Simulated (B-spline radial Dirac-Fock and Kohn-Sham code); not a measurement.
Magnetic form factor of the 4f shell of Ac³¹⁺

System: actinium as Ac³¹⁺, [Kr] 4d10 4f12.

Level of theory: Dirac-Fock densities; a radial finite-basis atomic code. ⟨j_K⟩ is the integral of the 4f radial density with the spherical Bessel function j_K(4πsr), s = sin θ/λ.

Hund's rules give S = 1, L = 5, J = 6 for 4f12, so g = 1.167, and the dipole approximation is F = ⟨j0⟩ + C₂⟨j2⟩ with C₂ = (2 − g)/g = 0.714.

```
s (Å⁻¹)    ⟨j0⟩    ⟨j2⟩    ⟨j4⟩    ⟨j6⟩  F (dipole)
      0  1.0000  0.0000  0.0000  0.0000      1.0000
   0.07  0.9948  0.0021  0.0000  0.0000      0.9963
   0.09  0.9915  0.0034  0.0000  0.0000      0.9939
   0.11  0.9873  0.0051  0.0000  0.0000      0.9909
   0.14  0.9795  0.0082  0.0000  0.0000      0.9853
   0.17  0.9700  0.0119  0.0001  0.0000      0.9785
   0.22  0.9502  0.0197  0.0002  0.0000      0.9643
   0.27  0.9259  0.0291  0.0004  0.0000      0.9467
   0.34  0.8851  0.0448  0.0009  0.0000      0.9171
   0.42  0.8300  0.0653  0.0019  0.0000      0.8767
   0.53  0.7432  0.0963  0.0046  0.0001      0.8120
   0.66  0.6306  0.1336  0.0099  0.0005      0.7260
   0.83  0.4806  0.1769  0.0208  0.0016      0.6069
   1.03  0.3191  0.2118  0.0388  0.0045      0.4704
   1.29  0.1555  0.2259  0.0661  0.0118      0.3168
```

Radial moments of the shell: ⟨r²⟩ = 0.1432, ⟨r⁴⟩ = 0.03422, ⟨r⁶⟩ = 0.01238 in powers of bohr.

Values without a named source are computed, but for edge energies of neutral atoms, which are taken from tables.
